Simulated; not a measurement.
Reactions of CH₆OSSi, SMILES `C[SiH](O)S`.

Calculated with an electronic-structure code (gas phase, PBE0-D4/def2-TZVP geometries, no zero-point term in ΔE). CBS: MP2 limit from def2 TZ/QZ plus the TZ coupled-cluster correction, frozen cores. This one scheme is used for every species. DFT in def2-TZVPP. Elements past krypton have def2 core potentials. For Br, Sn outer-core shells are correlated without core-valence functions, which leaves a few kJ/mol of doubt a bond. Scalar relativity is left out up to krypton. Each species was taken in one conformer, which may not be the lowest.

```
                                                               reaction  CCSD(T)/CBS(def2) (kJ/mol)
                  `C[SiH](O)S` + `O[SiH2]O` → `C[SiH](O)O[SiH2]O` + H₂S                           ?
                                `C[SiH](O)S` + PH₃ → `O[SiH](P)S` + CH₄                         -19
                    `C[SiH](O)S` + `N[SiH3]` → `C[SiH](S)N[SiH3]` + H₂O                          30
                               `C[SiH](O)S` + HBr → `C[SiH](O)Br` + H₂S                           ?
            `C[SiH](O)S` + `[OH][Sn][Br]` → `C[O][Sn][Br]` + `O[SiH2]S`                           ?
             `C[SiH](O)S` + `O[SiH](F)F` → `C[SiH](O)[Si](O)(F)F` + H₂S                          91
                            `C[SiH](O)S` + `C#N` → `C[SiH](S)C#N` + H₂O                          59
                                   `C[SiH](O)S` + H₂ → `O[SiH2]S` + CH₄                         -15
                             `C[SiH](O)S` + CH₃SH → `CS[SiH](C)S` + H₂O                          33
`C[SiH](O)S` + `[OH][Al]([OH])[Br]` → `C[O][Al]([OH])[Br]` + `O[SiH2]S`                         113
```

Question: Fill in the missing values. (Best estimate.)

Answer: the program gave: `C[SiH](O)S` + `O[SiH2]O` → `C[SiH](O)O[SiH2]O` + H₂S: -62.0 kJ/mol; `C[SiH](O)S` + HBr → `C[SiH](O)Br` + H₂S: -38.5 kJ/mol; `C[SiH](O)S` + `[OH][Sn][Br]` → `C[O][Sn][Br]` + `O[SiH2]S`: +97.0 kJ/mol.

Largest T1 diagnostic: 0.015, for `C[O][Sn][Br]`.

Wall times of runs on species here (2 to 14 atoms): PBE0-D4/def2-TZVPP single point (24 runs), 0.05 to 4.8 s each on 2 to 4 threads, plus one NVIDIA H100 GPU for 3 of the runs; PBE0-D4/def2-TZVP vibrational analysis (20 runs), 0.15 s to 4 min each on 2 to 4 threads. They ran on various AMD EPYC, Arm Neoverse and Intel Xeon processors (where recorded). Some hosts and some GPUs were shared, so the times are rough. The program was a development build.
